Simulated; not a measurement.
Reactions of C2H6ClFGe (`C[CH](Cl)[GeH2][F]`).

Program: an electronic-structure code. Geometries: PBE0-D4/def2-TZVP. ΔE: electronic, gas phase. CCSD(T)/CBS adds triple-zeta CCSD(T) − MP2 to the extrapolated MP2 energy (def2 sets, frozen cores). This one scheme is used for every species. DFT in def2-TZVPP. For Br, Ge outer-core shells are correlated without core-valence functions, which leaves a few kJ/mol of doubt a bond. Scalar relativity is left out up to krypton. Each species was taken in one conformer, which may not be the lowest. Close contacts that the SMILES don't draw, and that count in the energies: Cl···B 2.13 Å in `BC(C)Cl`.

| reaction | CCSD(T)/CBS(def2) (eV) |
| --- | --- |
| `C[CH](Cl)[GeH2][F]` + `[SH][GeH]([Cl])[Cl]` → `[CH3][Ge]([SH])([Cl])[Cl]` + `[F][GeH2][CH2]Cl` | ? |
| `C[CH](Cl)[GeH2][F]` + HBr → `CC(Cl)Br` + `[F][GeH3]` | 0.52 |
| `C[CH](Cl)[GeH2][F]` + HCl → `[F][GeH2][Cl]` + `CCCl` | ? |
| `C[CH](Cl)[GeH2][F]` + `BO` → `BOC` + `[F][GeH2][CH2]Cl` | 0.69 |
| `C[CH](Cl)[GeH2][F]` + BH₃ → `BC(C)Cl` + `[F][GeH3]` | -0.28 |
| `C[CH](Cl)[GeH2][F]` + H–F → `[F][GeH2][F]` + `CCCl` | -0.77 |

**Question.** Fill in the missing values. (An estimate is asked.)

**Answer.** Computed: `C[CH](Cl)[GeH2][F]` + `[SH][GeH]([Cl])[Cl]` → `[CH3][Ge]([SH])([Cl])[Cl]` + `[F][GeH2][CH2]Cl`: -0.38 eV; `C[CH](Cl)[GeH2][F]` + HCl → `[F][GeH2][Cl]` + `CCCl`: -0.88 eV.

Largest T1 diagnostic: 0.014, for `BO`.

Wall times of runs on species here (2 to 11 atoms): PBE0-D4/def2-TZVPP single point (16 runs), 0.15 to 6.5 s each on 2 to 4 threads; PBE0-D4/def2-TZVP vibrational analysis (14 runs), 1.2 s to 4.3 min each on 2 to 4 threads, plus one NVIDIA H100 GPU for one of the runs. They ran on various AMD EPYC, Arm Neoverse and Intel Xeon processors (where recorded). Some hosts and some GPUs were shared, and the program was a development build.
